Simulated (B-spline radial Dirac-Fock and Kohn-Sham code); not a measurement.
# Np⁶⁰⁺: eigenvalues, ΔSCF and the reference

System: Np⁶⁰⁺ in the configuration [Ar] 3d10 4s2 4p3.

The density-functional columns are spherical, spin-unpolarised Dirac-Kohn-Sham results without Breit or QED terms: −ε is minus the orbital energy of the initial state and ΔSCF the difference of two total energies. The reference in the last column comes from Dirac-Fock (average of configuration) total-energy differences with a finite nucleus, the Breit interaction including its frequency dependence, and self-energy and vacuum-polarisation corrections. All numbers are from a B-spline atomic structure program, in eV; a selection of levels is shown. For the 1s level of heavy atoms much of the gap between ΔSCF and the reference is the Breit and QED part, -765.8 eV here; for other levels the error of the functional can be larger.

```csv
level,LDA −ε,LDA ΔSCF,Dirac-Fock
K (1s),122260.3,123087.3,122323.8
L1 (2s),25820.0,26011.5,26038.2
L3 (2p3/2),21029.1,21222.6,21212.7
M1 (3s),9030.5,9109.6,9168.1
M3 (3p3/2),7725.6,7800.7,7833.7
M4 (3d3/2),7210.5,7297.5,7289.8
M5 (3d5/2),7010.7,7094.7,7093.5
N1 (4s),4402.0,4442.7,4434.6
"N2,3 (4p)",4030.0,4069.2,4058.9
```

Values without a named source are computed, but for edge energies of neutral atoms, which are taken from tables.
